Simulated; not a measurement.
Species: the californium ion Cf3+. Configuration: [Rn] 5f9.

Method: Dirac Kohn-Sham, Slater X-alpha with alpha = 0.667, spin-unpolarised, spherical densities, finite nucleus; open shells fill j = l - 1/2 first; Fermi nuclear charge, rms radius 5.84 fm (estimated from 0.836 A^(1/3) + 0.57 fm); computed with a radial shooting solver on a logarithmic mesh with Libxc functionals.

Energy parts (hartree):
| part | energy |
|---|---|
| total | -33047.7717 |
| kinetic | 41941.3177 |
| electron-nucleus | -86598.5425 |
| Hartree | 12121.3087 |
| exchange | -511.8556 |

Orbitals (lengths in bohr, moments of r in powers of bohr; <r^-3> diverges for s and p1/2; r(90%) holds 90 % of the orbital's charge):
orbital  occ.  eigenvalue (hartree)  <r^-3>  r(90%)  small-component weight
1s1/2       2             -4962.496       -  0.0232                1.48e-01
2s1/2       2             -950.6570       -  0.0814                3.53e-02
2p1/2       2             -920.3240       -  0.0701                3.55e-02
2p3/2       4             -727.0147   44540  0.0848                2.92e-02
3s1/2       2             -245.4614       -   0.198                1.22e-02
3p1/2       2             -231.2674       -   0.190                1.22e-02
3p3/2       4             -185.9995   11360   0.217                1.03e-02
3d3/2       4             -163.4184    2036   0.194                1.02e-02
3d5/2       6             -154.5792    1506   0.201                9.79e-03
4s1/2       2             -65.46226       -   0.414                4.55e-03
4p1/2       2             -58.87782       -   0.415                4.46e-03
4p3/2       4             -46.69469    3103   0.468                3.73e-03
4d3/2       4             -36.20997   529.6   0.471                3.52e-03
4d5/2       6             -34.02270   380.1   0.486                3.35e-03
4f5/2       6             -20.19567   97.58   0.482                3.01e-03
4f7/2       8             -19.59612   90.51   0.490                2.94e-03
5s1/2       2             -15.69748       -   0.832                1.56e-03
5p1/2       2             -13.00115       -   0.865                1.46e-03
5p3/2       4              -9.88342   789.5   0.980                1.19e-03
5d3/2       4              -5.91838   114.7    1.10                9.79e-04
5d5/2       6              -5.45442   80.77    1.14                9.19e-04
6s1/2       2              -3.03686       -    1.84                3.83e-04
6p1/2       2              -2.22713       -    2.06                3.10e-04
6p3/2       4              -1.71870   121.6    2.41                2.25e-04
5f5/2       6              -1.17152   10.89    1.78                4.84e-04
5f7/2       3              -1.10806   9.784    1.84                4.60e-04

The highest occupied level is 5f7/2 at -30.152 eV. For comparison, the ionisation energy in NIST's Atomic Spectra Database is 37.7 eV (semi-empirical). In exact Kohn-Sham theory the highest level is minus the ionisation energy, but local and semilocal functionals leave it too shallow, through self-interaction and a potential that decays too fast; potentials with the right tail come closer. The density falls to 0.001 e/bohr^3 at r = 3.40 bohr.

Beside tabulated values, note that spin-unpolarised runs miss the spin-polarisation part of the exchange energy of open shells.

The run behind this needed 0.18 s of wall time on one thread (processor not recorded).
